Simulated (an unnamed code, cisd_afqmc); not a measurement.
System: H3BO, charge 0, singlet. H3BO (borinic acid, SMILES BO).
wB97X-D3(BJ)/def2-SVP geometry:
```xyz
5

B     -0.4752     0.1731     0.5025
O      0.4975    -0.1204    -0.3883
H     -0.1247     0.6700     1.5472
H     -1.6405    -0.0585     0.2481
H      0.1615    -0.5138    -1.2017
```
Charge 0, spin multiplicity 1.

Total energies in cc-pVTZ, 12 correlated electrons, 2 frozen orbitals. Radicals and triplets start from unrestricted determinants; spin-orbit coupling is neglected. Cores are frozen in correlated methods. No relativity. AFQMC/CISD: phaseless, guided by CISD from CCSD amplitudes; bars are statistical, one sigma. Outlying blocks are dropped, and bars are widened where a walk drifts. Over all cases where full CI ran beside it in this data, AFQMC minus full CI had a median of +0.1 mEh and passed +0.4 mEh in a tenth of the cases.

```tsv
method	program	energy (Eh)	minus AFQMC/CISD (mEh)
HF	unnamed code	-101.36807	381.9 ± 0.3
MP2	unnamed code	-101.72001	30.0 ± 0.3
CCSD	unnamed code	-101.73675	13.2 ± 0.3
CCSD(T)	unnamed code	-101.74886	1.1 ± 0.3
AFQMC/CISD	cisd_afqmc	-101.7500 ± 0.0003	0.0
```

The unnamed code is a program for electronic structure.
